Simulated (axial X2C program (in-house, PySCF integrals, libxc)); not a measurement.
Worked dissociation energy of NhCl: r2SCAN, scalar-relativistic

Computed with an in-house relativistic program for diatomic molecules. Spin-free means the one-electron spin-free X2C Hamiltonian. Basis: Nh dyall-v2z [12s14p11d7f], Cl dyall-v2z [6s6p1d] (cores contracted in-house); Gaussian nuclei, density fitting, unrestricted open shells. Masses: Nh 286 u (mass number), Cl 34.969 u.

Molecular state: M_S = 0, Λ = 0 (closed shell).

```
E(Nh) (2M_S = 1, M_L = 0) : -48183.620608 hartree
E(Cl) (2M_S = 1, M_L = 0) : -461.531501 hartree
E(NhCl) at Re             : -48645.311676 hartree
ωe                        : 260.1 cm⁻¹
ωexe                      : 0.804 cm⁻¹
```

Problem. Work out De and D0.

Solution. De = -48183.620608 + (-461.531501) − (-48645.311676) = 0.15957 hartree = 4.342 eV. The zero-point energy is ωe/2 − ωexe/4 = 130 cm⁻¹ = 0.016 eV, so D0 = 4.326 eV.

Occupations by symmetry block were frozen at the best pattern of an incomplete PBE0 search. Closed shells are restricted here (equal orbitals for both partners); the stretched side of such a curve lies too high. Dissociation energies refer to the lowest single-determinant-based atoms at the same level and basis. Spin–orbit coupling changes these values markedly for this molecule (Re by over 0.02 Å or De by over 0.25 eV), so the spin-free numbers are a model. Spin-free De lacks the spin–orbit lowering of the heavy p-block atom, a tenth of an eV or more for 4p and 5p, up to an eV for 6p and one to two eV for 7p atoms, less what an open-shell molecule gains itself.

Each atomic determinant is the lowest at this level and need not be a pure term. Totals compare only within one Hamiltonian and basis.

A run of the calculation behind this (2 atoms in its input) took 4.2 s of wall time on one thread of Intel Xeon at 2.3 GHz. The host was shared, so the time is rough.
